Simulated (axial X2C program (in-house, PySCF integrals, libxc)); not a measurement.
# Ω levels of RfCl from open-shell CI on d2 s1 p(π)0

Calculated with an axial X2C code built on PySCF integrals: two-component X2C with atomic mean-field Coulomb and Gaunt terms, basis Rf dyall-v3z, Cl dyall-av3z (cores contracted in-house). Orbitals come from Hartree–Fock averaged over the configuration Rf d2 s1 p(π)0; CI then distributes these electrons over the d, s, p(π) shells of Rf.

R = 2.458 Å (near the minimum of the configuration average).

Lowest levels of this model:

```json
{"Ω": "3/2", "energy (cm⁻¹)": "0", "g∥": "2.17", "μ (D)": "-2.72", "configuration": "84% d1 s2 + 10% d2 s1"}
{"Ω": "1/2", "energy (cm⁻¹)": "715", "g∥": "0.53", "μ (D)": "-1.85", "configuration": "81% d1 s2 + 13% d2 s1"}
{"Ω": "5/2", "energy (cm⁻¹)": "4712", "g∥": "6.01", "μ (D)": "-2.83", "configuration": "83% d1 s2 + 12% d2 s1"}
{"Ω": "3/2", "energy (cm⁻¹)": "6523", "g∥": "3.77", "μ (D)": "-2.60", "configuration": "80% d1 s2 + 15% d2 s1"}
{"Ω": "1/2", "energy (cm⁻¹)": "8159", "g∥": "1.31", "μ (D)": "-2.09", "configuration": "78% d1 s2 + 16% d2 s1"}
{"Ω": "3/2", "energy (cm⁻¹)": "10543", "g∥": "0.85", "μ (D)": "-2.61", "configuration": "96% d2 s1"}
{"Ω": "5/2", "energy (cm⁻¹)": "12649", "g∥": "4.92", "μ (D)": "-2.38", "configuration": "98% d2 s1"}
{"Ω": "1/2", "energy (cm⁻¹)": "13407", "g∥": "0.44", "μ (D)": "-2.04", "configuration": "93% d2 s1 + 6% d1 s2"}
{"Ω": "3/2", "energy (cm⁻¹)": "14386", "g∥": "3.44", "μ (D)": "-2.51", "configuration": "96% d2 s1"}
{"Ω": "1/2", "energy (cm⁻¹)": "15671", "g∥": "1.16", "μ (D)": "-2.44", "configuration": "96% d2 s1"}
{"Ω": "7/2", "energy (cm⁻¹)": "15879", "g∥": "8.43", "μ (D)": "-2.65", "configuration": "99% d2 s1"}
{"Ω": "5/2", "energy (cm⁻¹)": "16610", "g∥": "6.71", "μ (D)": "-2.73", "configuration": "99% d2 s1"}
{"Ω": "9/2", "energy (cm⁻¹)": "19426", "g∥": "11.90", "μ (D)": "-3.46", "configuration": "99% d2 s1"}
{"Ω": "5/2", "energy (cm⁻¹)": "21249", "g∥": "6.16", "μ (D)": "-2.86", "configuration": "99% d2 s1"}
{"Ω": "7/2", "energy (cm⁻¹)": "21375", "g∥": "9.30", "μ (D)": "-2.40", "configuration": "99% d2 s1"}
```

g∥ is the magnitude of 2⟨Lz + ge Sz⟩ for the +Ω component. μ is positive if the Cl end is positive.

From Ω and g∥ of the lowest level, whose 2⟨Lz + ge Sz⟩ is positive, find ⟨Sz⟩ and ⟨Lz⟩ (ge = 2.0023).

Ω = ⟨Lz⟩ + ⟨Sz⟩ = 3/2 and ⟨Lz⟩ + ge⟨Sz⟩ = 1.085, so ⟨Sz⟩ = -0.41 and ⟨Lz⟩ = 1.91.

Occupations of the active spinors in the lowest level by ω, shell by shell in order of energy: -5/2: 0.01; -3/2: 0.00 0.01 0.00; -1/2: 0.05 0.01 0.93 0.00; 1/2: 0.11 0.02 0.85 0.00; 3/2: 0.96 0.03 0.00; 5/2: 0.02. The leading determinant has weight 0.84 among 82.

This point took 3.9 s on 1 thread of Arm Neoverse V1, on a shared host.

Dynamic correlation is missing, so gaps between terms are too wide and other configurations may lie lower; the lowest level listed is that of this model, not necessarily the ground state. The lowest levels belong to d1 s2, not to the averaged configuration, so orbitals and distance suit them less well. For d shells the ligand-field splittings (σ, π, δ) and their order can be off by a thousand cm⁻¹ or more. At most 4 roots were kept for each Ω > 0 (twice that for Ω = 0) within 3.2 eV of the lowest, so higher up levels can be missing between those listed; levels with Ω > 0 are doubly degenerate and listed once, Ω = 0 levels singly. Some active spinors are only partly of the character that their shell is named for, so the shell names and counts are nominal. States that fill the shells left empty in the average are placed too high.
